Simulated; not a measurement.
Results of a calculation; reference values are marked as such.
Db, configuration [Hg] 5f14 6p5.5 6d3 7s2 7p0.5 (fractional occupations, a model configuration).

Level of theory: scalar-relativistic Kohn-Sham, PBEsol, spin-polarised, spherical densities, point nucleus; open shells are filled with parallel spins first (spin-orbit coupling, left out, can overturn this in heavy ions) (a radial shooting solver on a logarithmic mesh with Libxc functionals).

Energy parts (eV):
total: -1075122.14
kinetic: 1366256.53
electron-nucleus: -2815513.96
Hartree: 390335.07
exchange-correlation: -16199.78

Orbitals (lengths in bohr, moments of r in powers of bohr; r(max) is where P^2 peaks; r(90%) holds 90 % of the orbital's charge):
orbital,occ.,eigenvalue (eV),r(max),<r>,<r^4>,r(90%)
1s up,1,-162328.8,0.006168,0.01100,9.187e-08,0.0208
1s down,1,-162328.8,0.006168,0.01100,9.187e-08,0.0208
2s up,1,-32039.96,0.03865,0.04619,0.00001170,0.0728
2s down,1,-32039.89,0.03865,0.04619,0.00001170,0.0728
2p up,3,-24998.39,0.03477,0.04521,0.00001276,0.0743
2p down,3,-24998.32,0.03477,0.04521,0.00001276,0.0743
3s up,1,-8420.281,0.1109,0.1199,0.0004138,0.177
3s down,1,-8420.250,0.1109,0.1199,0.0004138,0.177
3p up,3,-6524.570,0.1176,0.1279,0.0005660,0.192
3p down,3,-6524.538,0.1176,0.1279,0.0005660,0.192
3d up,5,-5234.863,0.09690,0.1173,0.0004480,0.181
3d down,5,-5234.814,0.09690,0.1173,0.0004480,0.181
4s up,1,-2310.664,0.2457,0.2567,0.007878,0.367
4s down,1,-2310.597,0.2457,0.2567,0.007878,0.367
4p up,3,-1696.623,0.2704,0.2836,0.01206,0.409
4p down,3,-1696.557,0.2704,0.2836,0.01206,0.409
4d up,5,-1205.207,0.2728,0.2928,0.01471,0.431
4d down,5,-1205.132,0.2728,0.2928,0.01470,0.431
4f up,7,-724.5002,0.2315,0.2806,0.01415,0.428
4f down,7,-724.4310,0.2315,0.2806,0.01414,0.428
5s up,1,-556.3541,0.4950,0.5142,0.1215,0.724
5s down,1,-556.2045,0.4950,0.5142,0.1215,0.724
5p up,3,-356.4689,0.5604,0.5895,0.2154,0.836
5p down,3,-356.3397,0.5605,0.5894,0.2152,0.836
5d up,5,-183.7670,0.6210,0.6749,0.3980,0.977
5d down,5,-183.6155,0.6210,0.6745,0.3963,0.976
6s up,1,-87.3719,1.019,1.107,2.676,1.57
6s down,1,-86.4887,1.017,1.102,2.621,1.56
6p up,3,-39.8153,1.249,1.409,7.491,2.03
6p down,2.5,-38.2812,1.242,1.399,7.292,2.02
5f up,7,-26.2234,0.7224,0.8999,1.806,1.40
5f down,7,-25.7432,0.7215,0.8924,1.713,1.39
7s up,1,-8.0481,2.553,2.972,154.0,4.34
7s down,1,-6.3811,2.598,3.080,185.0,4.54
6d up,3,-5.0896,1.791,2.354,83.50,3.68
6d down,0,-3.1881,1.783,2.455,113.3,3.93
7p up,0.5,-1.9401,3.795,4.721,1175,7.19

The highest occupied level is 7p up at -1.940 eV. The configuration is held as typed, so some empty levels lie below it. Spin moment in Bohr magnetons: 4. Summed over all electrons, <r^2> = 93.18 bohr^2, which gives a Langevin (diamagnetic) susceptibility term of -73.8 x 10^-6 cm^3/mol.

Timing: the calculation behind this needed 0.57 s of wall time on one thread (processor not recorded).
